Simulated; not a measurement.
A nudged elastic band was laid between two geometries of C2H7AlClN + H2 (14 atoms, charge 0, multiplicity 1).

Theory: RKS PBE-D4/6-31G* in the program.

| Item | Value |
| --- | --- |
| movable images | 9 |
| climbing image | yes |
| spring | 5.0 eV/Å² |
| optimiser | quadratic models (default) |
| start path | through a guess of the saddle point |
| force threshold | 0.05 eV/Å |
| iteration limit | 60 |
| end points | relaxed |

Image 0:

```xyz
14
Properties=species:S:1:pos:R:3
Al -0.827 0.599 -0.793
N -0.593 0.239 0.944
C 0.041 -0.926 1.553
C -0.208 -0.546 -2.253
Cl -1.852 2.431 -1.179
H 1.651 1.573 1.205
H 2.331 1.814 1.425
H -0.945 0.899 1.641
H -0.655 -1.492 2.203
H 0.386 -1.617 0.765
H 0.927 -0.653 2.160
H -1.060 -0.930 -2.842
H 0.436 0.021 -2.946
H 0.367 -1.413 -1.884
```

Image 10:

```xyz
14
Properties=species:S:1:pos:R:3
Al 0.351 1.000 -0.766
N -0.331 0.420 1.096
C 0.272 -0.833 1.622
C -0.199 -0.469 -1.966
Cl -0.871 2.809 -0.874
H -0.143 1.206 1.734
H 1.900 1.280 -0.416
H -1.357 0.339 1.053
H 0.029 -1.654 0.932
H 1.366 -0.707 1.644
H -0.091 -1.081 2.633
H -1.280 -0.692 -1.904
H 0.004 -0.208 -3.021
H 0.350 -1.409 -1.766
```

(1) What changes between the two ends?

(2) What energy profile does the band end with?

(3) What is the geometry of the highest image?

(4) What are the harmonic wavenumbers there?

Answers

(1) Bonds broken: H6–H7. Bonds formed: Al1–H7, N2–H6. C2H7AlClN + H2 becomes C2H9AlClN.

(2) It converged. The highest image is number 4 of 0 to 10, 0.69 eV above the first end and 1.40 eV above the last; the last end lies 0.71 eV below the first. A vibrational analysis at the climbing image gives one clearly imaginary mode, 1020i cm⁻¹: a first-order saddle point. The orbitals stay closed-shell, which can raise the energy where a bond breaks towards radicals; this wasn't checked here.

```csv
image,path coordinate (Å),energy (eV),H6–H7 (Å),Al1–H7 (Å),N2–H6 (Å)
0,0.00,0.00,0.75,4.05,2.62
1,0.92,0.01,0.75,3.74,2.70
2,1.85,0.02,0.75,3.31,2.77
3,2.77,0.13,0.76,2.59,2.31
4,3.69,0.69,0.99,1.85,1.48
5,4.46,-0.39,1.88,1.64,1.04
6,5.22,-0.64,2.49,1.61,1.03
7,5.99,-0.69,2.73,1.61,1.03
8,6.75,-0.70,2.79,1.61,1.03
9,7.52,-0.71,2.86,1.61,1.03
10,8.28,-0.71,2.97,1.61,1.03
```

(3) 
```xyz
14
Properties=species:S:1:pos:R:3
Al -0.275 0.904 -0.643
N -0.212 0.374 1.189
C 0.022 -0.993 1.662
C 0.003 -0.416 -2.058
Cl -1.537 2.614 -0.902
H 0.949 1.147 0.697
H 1.349 1.600 -0.087
H -0.748 0.933 1.861
H -0.914 -1.578 1.748
H 0.675 -1.521 0.945
H 0.527 -1.006 2.645
H -0.918 -1.000 -2.234
H 0.269 0.072 -3.011
H 0.809 -1.130 -1.812
```

(4) 1020i, 62, 78, 101, 140, 147, 207, 251, 432, 444, 585, 616, 677, 708, 721, 829, 1036, 1078, 1112, 1229, 1333, 1401, 1433, 1437, 1443, 1473, 1497, 1691, 1769, 2956, 2979, 3015, 3049, 3059, 3068, 3453 cm⁻¹.

The run took 2 min on 2 threads of AMD EPYC 9R45 96-Core Processor (Zen 5), on a shared host, peak memory 0.17 GiB.
